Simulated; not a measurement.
One change: `C=CC(=[Se])[SeH]` becomes `C=CC=[Se]`.

PBE0-D4/def2-TZVP geometries, multiplicity 1. Each molecule was computed in one conformer, which needn't be the lowest.

Scalar relativity is left out up to krypton.

| property | `C=CC(=[Se])[SeH]` |
| --- | --- |
| LUMO energy (PBE0/def2-TZVPP) / eV | -2.93 |
| zero-point energy (PBE0-D4/def2-TZVP) / kJ/mol | 149.8 |
| HOMO energy (ωB97M-V/def2-TZVPP) / eV | -8.42 |
| size of the dipole moment (ωB97M-V/def2-TZVPP) / D | 3.15 |
| HOMO–LUMO gap (PBE/def2-TZVPP) / eV | 1.55 |
| HOMO–LUMO gap (B3LYP/def2-TZVPP) / eV | 2.97 |

(1) What does the change do to each property? (An estimate is asked.)

Results:

(1) Computed: 
```json
{"property": "LUMO energy (PBE0/def2-TZVPP) / eV", "`C=CC=[Se]`": "-3.05", "shift": "-0.12"}
{"property": "zero-point energy (PBE0-D4/def2-TZVP) / kJ/mol", "`C=CC=[Se]`": "154.1", "shift": "4.3"}
{"property": "HOMO energy (ωB97M-V/def2-TZVPP) / eV", "`C=CC=[Se]`": "-8.43", "shift": "-0.01"}
{"property": "size of the dipole moment (ωB97M-V/def2-TZVPP) / D", "`C=CC=[Se]`": "2.42", "shift": "-0.73"}
{"property": "HOMO–LUMO gap (PBE/def2-TZVPP) / eV", "`C=CC=[Se]`": "1.25", "shift": "-0.30"}
{"property": "HOMO–LUMO gap (B3LYP/def2-TZVPP) / eV", "`C=CC=[Se]`": "2.78", "shift": "-0.19"}
```

The zero-point energy changes by 4.3 kJ/mol with -3 modes. Dipoles are sizes alone; their direction can turn.

B3LYP here is the variant with VWN-RPA as its local correlation; programs differ in this.

Spin–orbit coupling is left out; it splits and shifts lone-pair levels of the heavy atoms by tenths of an eV.

Wall times of runs on species here (8 to 9 atoms): PBE0-D4/def2-TZVPP single point (2 runs), 1.9 to 4.6 s each; B97M-V/def2-TZVPP single point (2 runs), 5.5 to 10 s each; wB97M-V/def2-TZVPP single point (2 runs), 10 to 15 s each; PBE0-D4/def2-TZVP relaxation (2 runs), 13 to 55 s each; PBE0-D4/def2-TZVP vibrational analysis (2 runs), 1.8 to 3.8 min each. They ran on 2 to 4 threads of Intel Xeon 6975P-C or Intel Xeon Platinum 8259CL. The hosts were shared, so the times are rough. The program was a development build.
